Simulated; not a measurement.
Values are calculated unless marked as measured or tabulated.
Correlation energies from several functionals, in hartree. Species: Yb [Xe] 4f14 6s2; Cm3+ [Rn] 5f7; Ca [Ar] 4s2; Hg [Hg]; Am [Rn] 5f7 7s2. Level of theory: non-relativistic Kohn-Sham, exchange-only B88, spin-polarised, spherical densities, point nucleus (a radial shooting solver on a logarithmic mesh with Libxc functionals). Every spin shell is full or empty, so the densities are truly spherical. Functionals are evaluated on that one density, not self-consistently.

functional,Yb,Cm3+,Ca,Hg,Am
PW92,-7.1073,-10.021,-1.5751,-8.3194,-10.014
Wigner,-3.7641,-4.9809,-1.0183,-4.3251,-5.0408
PBE,-4.1245,-5.9733,-0.77208,-4.8996,-5.9689
PBEsol,-4.6328,-6.6620,-0.89853,-5.4849,-6.6627
LYP,-3.7345,-5.1386,-0.83166,-4.3428,-5.1554
AM05,-6.6740,-9.4820,-1.4311,-7.8380,-9.4680
SCAN,-4.1954,-6.0249,-0.77211,-4.9425,-6.0388
B95,-5.1130,-7.4812,-0.91024,-6.0709,-7.4528
Tao-Mo,-4.0257,-5.8593,-0.71539,-4.7901,-5.8524

Timing: 5 timed runs behind this took 0.15 to 0.33 s of wall time each (median 0.31 s), on one thread (processor not recorded).
